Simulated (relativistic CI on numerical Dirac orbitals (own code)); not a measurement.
# Pa⁴⁺ (5f) in a crystal field

Calculated by Dirac-Coulomb-Breit CI, separate exchange-only KLI orbitals for each configuration, a model potential for QED, one configuration in a parametric crystal field, unscaled Slater integrals (own radial code).

Field parameters in Wybourne normalisation; cubic f-shell fields have B⁴₄ = √(5/14) B⁴₀ and B⁶₄ = −√(7/2) B⁶₀. The field is a parameter set, without covalency.

S is read from ⟨S²⟩ = S(S + 1).

Powder χT (cm³ K mol⁻¹) by Van Vleck's formula, with temperature-independent terms:

```
                                                                                                             Field    2 K    5 K   10 K   20 K   50 K  100 K  200 K  300 K
C2v, B20 = 320, B22 = -170, B40 = -820, B42 = -1350, B44 = 1750, B60 = 20, B62 = -170, B64 = -240, B66 = 1630 cm⁻¹  0.226  0.229  0.235  0.247  0.282  0.342  0.458  0.556
                                                          D3h, B20 = 670, B40 = -2730, B60 = -1790, B66 = -60 cm⁻¹  0.557  0.558   0.56  0.565  0.578  0.593  0.629   0.67
                                              D4h, B20 = 3540, B40 = -1760, B44 = 530, B60 = 1140, B64 = 1030 cm⁻¹  0.543  0.544  0.545  0.547  0.554  0.566   0.59  0.614
                                                                                    Oh, B40 = 4610, B60 = 350 cm⁻¹  0.149  0.151  0.155  0.162  0.182  0.217  0.285  0.354
                                                                                 Oh, B40 = -2600, B60 = -1500 cm⁻¹   0.44  0.442  0.445   0.45  0.468  0.496  0.553  0.603
                                                                                    Oh, B40 = 4330, B60 = 490 cm⁻¹   0.16  0.162  0.166  0.173  0.195  0.232  0.305  0.378
```

(1) For C2v, B20 = 320, B22 = -170, B40 = -820, B42 = -1350, B44 = 1750, B60 = 20, B62 = -170, B64 = -240, B66 = 1630 cm⁻¹: what effective moment follows at 300 K?

Answers

(1) μ_eff = √(8χT) = 2.11 μB. The LS value g√(J(J + 1)) of the free ion's ²F°5/2 level is 2.54 μB.
